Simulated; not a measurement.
The numbers below are computed, except where a source is named.
Q: These are the eigenvalues of the occupied orbitals of an atom or ion with whole-number occupations (eV). Code: a radial shooting solver on a logarithmic mesh with Libxc functionals. Model: Dirac Kohn-Sham, PBE, spin-unpolarised, spherical densities, finite nucleus; Fermi nuclear charge, rms radius of each element as measured or else 0.836 A^(1/3) + 0.57 fm.

1s1/2: -119556.5
2s1/2: -23081.21
2p1/2: -22319.97
2p3/2: -18278.78
3s1/2: -6434.053
3p1/2: -6082.813
3p3/2: -5146.421
3d3/2: -4584.637
3d5/2: -4395.280
4s1/2: -2214.573
4p1/2: -2054.275
4p3/2: -1804.381
4d3/2: -1547.344
4d5/2: -1500.821
4f5/2: -1163.311
4f7/2: -1150.706
5s1/2: -1025.467
5p1/2: -957.2982

Which element is it, and in what charge state? The configuration may be excited. Open shells, if any, fill j = l - 1/2 first.

A: Z = 93, neptunium, charge +29: Np29+ in [Kr] 4d10 4f14 5s2 5p2. The list shows which subshells hold electrons but not how many an open one holds; the 1s level, -4393.6 hartree, gives Z - s = 93.7 by -(Z - s)^2/2, which with screening and relativity narrows Z to a few neighbours, and the depths of the outer levels then fix element, charge and occupations together.

Run time: the run behind this took 0.14 s (wall time) on one thread (processor not recorded).
